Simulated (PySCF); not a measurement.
**Unknown compound**

An unknown has the formula C6H6F2. Its calculated NMR data are:

¹H NMR (500 MHz, computed): δ 6.88 (m, 2H), 6.74 (m, 2H), 5.42 (m, 1H), 3.66 (m, 1H).

¹³C{¹H} NMR (computed): δ 143.1 (CH), 141.2 (CH), 123.6 (CH), 63.3 (CH).

Averaged over atoms made equivalent by symmetry, fast rotation or ring inversion, isolated molecule, non-relativistic Hamiltonian, a single conformation. Shieldings: GIAO PBE0/pcSseg-1; GFN2-xTB geometry; PySCF 2.14.0 with density-fitted response routines.

Shifts are taken against calculated references (same method and geometry level): ¹H (31.72 ppm) and ¹³C (186.93 ppm) against TMS.

Problem. Which of these isomers gave the spectra?
A. FC(F)C1C=CC=C1
B. FC1=CCC=C[C@@H]1F
C. CC(C)=C1C(F)=C1F

Solution. A. 

Rings plus π bonds: 3 (1 ring in the answer). 4 carbon signals for 6 carbons: some carbons are equivalent by symmetry or fast rotation. Carbon types of the structure: 6 × CH, which accounts for all hydrogens. δC 143.1, 141.2: alkene CH; as expected for a trigonal carbon in a double bond. δC 123.6: sp3 CH bonded to 2 F; 2 electronegative neighbours deshield it. δC 63.3: allylic sp3 CH. δH 6.88, 6.74: hydrogen on an alkene CH; a vinylic proton, deshielded by the sp2 carbon and the C=C anisotropy. δH 5.42: hydrogen on an sp3 CH bonded to 2 F; its carbon carries F, which withdraws density.

The others: FC1=CCC=C[C@@H]1F would give 6 carbon signals, not 4; CC(C)=C1C(F)=C1F would give 1 signal for carbon-bound and other non-exchanging H, not 4.

Splittings by ¹⁹F in the carbon and heteronuclear signals aren't shown, as no couplings were computed. Shifts are as computed. Against solution values, carbons near 30 ppm lie about +3 ppm off and those near 130 ppm about +5 ppm. Of 1211 compounds with measured shifts, 218 miss one by over three times the rms of a fit or turn the order of signals round; such compounds aren't used in these exercises. Multiplicities follow the n + 1 count of equivalent neighbours, as no J values were calculated; m marks all less simple cases, F and P coupling included.

Cost: 3 timed runs behind this (PBE0/pcSseg-1 NMR shielding; inputs of 14 atoms) took 20 to 64 s of wall time each, on one thread of Arm Neoverse N1 or Intel Xeon at 2.5 GHz (where recorded). Some hosts were shared, so the times are rough.
